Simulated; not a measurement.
The numbers below are computed, except where a source is named.
Species: the gallium ion Ga12+. Configuration: [Ne] 3s1 3p6 3d2 (not the ground configuration). Level of theory: scalar-relativistic Kohn-Sham, BLYP, spin-polarised, spherical densities, finite nucleus; open shells are filled with parallel spins first; Fermi nuclear charge, rms radius 3.9973 fm (a radial shooting solver on a logarithmic mesh with Libxc functionals).

Normalised radial functions P(r) = r R(r), r in bohr:

r	2s down
0.005016	0.4823
0.006275	0.5756
0.007851	0.6795
0.009822	0.7907
0.01229	0.9035
0.01537	1.0075
0.01923	1.0876
0.02426	1.1220
0.03035	1.0799
0.03796	0.9323
0.0475	0.6506
0.05942	0.2196
0.07434	-0.3483
0.093	-0.9975
0.1164	-1.6241
0.1467	-2.1014
0.1836	-2.2641
0.2297	-2.0781
0.2873	-1.6088
0.3595	-1.0274
0.4497	-0.5243
0.5626	-0.2045
0.7039	-0.0576
0.8877	-0.0102
1.111	-0.0011
1.389	-0.0001
1.738	0.0000

2s down: eigenvalue -1629.8 eV, 1 radial node at r = 0.0652 bohr, <r> = 0.217 bohr, 90 % of the charge inside 0.335 bohr.

Cost: the calculation behind this took 0.22 s on one thread (processor not recorded).
